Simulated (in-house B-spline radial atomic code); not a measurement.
Whole-atom quantities along the 85-electron series, configuration 1s2 2s2 2p6 3s2 3p6 3d10 4s2 4p6 4d10 4f14 5s2 5p6 5d10 5f5/2(3) 6s2 6p1/2(2). Breit and QED terms are first order and not part of the total energy; the density at the nucleus is averaged over the nuclear charge. Computed with an all-electron radial atomic-structure program (B-spline basis): Dirac-Hartree-Fock, jj configuration that fills j = l - 1/2 first, finite nuclei.

```csv
ion,Z,E/Z² (Eh),Σ<r²> (bohr²),n(0)/Z³ (bohr⁻³),Lamb diamagnetic shielding (ppm),repulsion over attraction,Breit energy (eV),self-energy (eV),vacuum polarisation (eV)
Pu9+,94,-3.3542,29.146,7.6208,14436.5,0.13274,1076.77,1012.74,-246.62
Am10+,95,?,?,?,?,?,?,?,?
Cm11+,96,?,?,?,?,?,?,?,?
Bk12+,97,-3.4166,24.278,8.9751,15266.5,0.12874,1209.04,1165.49,-298.52
Cf13+,98,-3.4376,22.974,9.4351,15552.7,0.12738,1255.96,1221.06,-318.02
```

**Question.** Fill in the row of Am10+.

**Answer.** E/Z² (Eh): -3.3749; Σ<r²> (bohr²): 27.332; n(0)/Z³ (bohr⁻³): 8.011; Lamb diamagnetic shielding (ppm): 14708; repulsion over attraction: 0.13143; Breit energy (eV): 1119.44; self-energy (eV): 1061.39; vacuum polarisation (eV): -262.7.

**Question.** Fill in the row of Cm11+.

**Answer.** E/Z² (Eh): -3.3957; Σ<r²> (bohr²): 25.721; n(0)/Z³ (bohr⁻³): 8.5162; Lamb diamagnetic shielding (ppm): 14985.2; repulsion over attraction: 0.13009; Breit energy (eV): 1163.56; self-energy (eV): 1112.3; vacuum polarisation (eV): -280.15.

**Question.** With what power of Z does the column «self-energy (eV)» change over this range?

**Answer.** A fit of the logarithm of its size against log Z from Z = 94 to 98 has slope 4.49. One-loop self-energy scales as Z⁴F(Zα), where F varies slowly.

Cost: 5 timed runs behind this took 1.2 to 1.8 s of wall time each (median 1.6 s), on one thread (processor not recorded).
